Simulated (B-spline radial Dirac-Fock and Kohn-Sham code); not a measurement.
**The free protactinium atom: differential elastic cross section for electrons at 241 eV**

Method: relativistic (Dirac) partial waves in the static field of the Dirac-Fock atom with Furness-McCarthy exchange, without polarisation or absorption potentials. Computed with a radial finite-basis atomic code. Below a few hundred eV the neglected polarisation potential matters, most of all at small angles.

```
θ (°)  dσ/dΩ (a₀²/sr)  Sherman function
    0             218             0.000
  0.5             217             0.000
    1             213             0.000
    2             200            -0.001
    4             155            -0.002
    8            62.7            -0.007
   12            20.8            -0.013
   16            11.1            -0.001
   24            8.80             0.043
   32            4.72             0.084
   45           0.335            -0.104
   60            1.86            -0.123
   75           0.907            -0.017
   90           0.128             0.453
  105           0.238            -0.105
  120           0.214            -0.268
  135           0.454            -0.058
  150          0.0340            -0.050
  165           0.584             0.002
  180            1.54             0.000
```

The total elastic cross section is 25.1 a₀², the first transport cross section 6.07 a₀² and the second, weighted with (3/2) sin²θ, 9.35 a₀². The mean deflection is ⟨1 − cos θ⟩ = 0.242, and 6.7 % of the collisions scatter beyond 90°.

On this grid of angles the cross section has minima near 45°, 90°, 120°, 150°, from interference among the few low partial waves with large phase shifts.

Phase shifts modulo π (rad) for κ = −1 to −5: 1.537, -0.904, -0.332, -0.174, -0.343.
